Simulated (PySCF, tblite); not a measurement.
Isomers of C7H15P, one GFN2-xTB conformer each. Single-point energies are computed at PBE0/pcSseg-1 (PySCF, gas phase, no added dispersion term), electronic only.

```
        SMILES  GFN2-xTB relative energy (kcal/mol)
    CP1CCCCCC1                                  0.0
  CCCP1CC(C)C1                                  9.7
 C=CCPC(C)(C)C                                 27.0
   CC/C=P/CCCC                                 25.4
CC(C)(C)C1CPC1                                  7.7
```

Conformers: `[CH3:1][P:2]1[CH2:3][CH2:4][CH2:5][CH2:6][CH2:7][CH2:8]1` with C1–P2–C3–C4 -175°, P2–C3–C4–C5 60°, C3–C4–C5–C6 -71°, C4–C5–C6–C7 101°; `[CH3:1][CH2:2][CH2:3][P:4]1[CH2:5][CH:6]([CH3:7])[CH2:8]1` with C1–C2–C3–P4 -179°, C2–C3–P4–C5 164°, C3–P4–C5–C6 -86°, P4–C5–C6–C7 -135°, C5–C6–C8–P4 13°, C3–P4–C8–C6 85°; `[CH2:1]=[CH:2][CH2:3][PH:4][C:5]([CH3:6])([CH3:7])[CH3:8]` with C1–C2–C3–P4 -113°, C2–C3–P4–C5 172°; `[CH3:1][CH2:2]/[CH:3]=[P:4]/[CH2:5][CH2:6][CH2:7][CH3:8]` with C1–C2–C3–P4 -115°, C3–P4–C5–C6 93°, P4–C5–C6–C7 178°, C5–C6–C7–C8 180°; `[CH3:1][C:2]([CH3:3])([CH3:4])[CH:5]1[CH2:6][PH:7][CH2:8]1` with C2–C5–C6–P7 148°, C5–C6–P7–C8 -18°, C6–P7–C8–C5 18°, C2–C5–C8–P7 -148°.

Problem. What does PBE0/pcSseg-1 give for the same structures?

Solution. 
| SMILES | PBE0/pcSseg-1 E (Eh) | PBE0/pcSseg-1 (kcal/mol) | GFN2-xTB (kcal/mol) | point group |
| --- | --- | --- | --- | --- |
| CP1CCCCCC1 | -616.61539 | 0.0 | 0.0 | C1 |
| CCCP1CC(C)C1 | -616.59469 | 13.0 | 9.7 | C1 |
| CC(C)(C)C1CPC1 | -616.59230 | 14.5 | 7.7 | Cs |
| CC/C=P/CCCC | -616.58273 | 20.5 | 25.4 | C1 |
| C=CCPC(C)(C)C | -616.57916 | 22.7 | 27.0 | C1 |

Both levels put the same isomer lowest; measured from each level's own lowest isomer, the values differ by up to 6.8 kcal/mol (CC(C)(C)C1CPC1: 7.7 against 14.5). As drawn, the highest has a C=C bond outside aromatic rings, which the lowest lacks. Neighbours under 2.5 kcal/mol apart (CCCP1CC(C)C1 and CC(C)(C)C1CPC1; CC/C=P/CCCC and C=CCPC(C)(C)C) can change places with a better method, another conformer or zero-point energy.

Problem. Which frontier levels, dipoles and rotational constants go with these structures?

Solution. 
```
        SMILES  HOMO (eV, PBE0/pcSseg-1)  LUMO (eV)  dipole (D)       A, B, C (MHz)
    CP1CCCCCC1                     -6.38       1.29        1.16    2483, 1462, 1052
  CCCP1CC(C)C1                     -6.30       0.87        1.44  3691, 815.0, 775.4
CC(C)(C)C1CPC1                     -6.65       0.60        1.50   3147, 1043, 969.6
   CC/C=P/CCCC                     -6.88      -1.21        1.33  4470, 536.5, 515.4
 C=CCPC(C)(C)C                     -6.76       0.20        1.36  3331, 836.2, 820.3
```

Problem. What happens when harmonic zero-point energies from GFN2-xTB frequencies are added?

Solution. 
| SMILES | ZPE (kcal/mol) | electronic (kcal/mol) | with ZPE (kcal/mol) |
| --- | --- | --- | --- |
| CP1CCCCCC1 | 128.7 | 0.0 | 0.0 |
| CCCP1CC(C)C1 | 127.6 | 13.0 | 11.9 |
| CC(C)(C)C1CPC1 | 126.9 | 14.5 | 12.7 |
| CC/C=P/CCCC | 127.3 | 20.5 | 19.1 |
| C=CCPC(C)(C)C | 124.4 | 22.7 | 18.5 |

The zero-point energies span 4.3 kcal/mol. The lowest isomer stays, but the order above it changes.

Wall times with 23 atoms in the input, where recorded: PBE0/pcSseg-1 NMR shielding in PySCF (5 runs), 41 s to 2.6 min each. They ran on one thread of Arm Neoverse V1 or Arm Neoverse V2 (where recorded). Some hosts were shared with other jobs, which can slow a run.
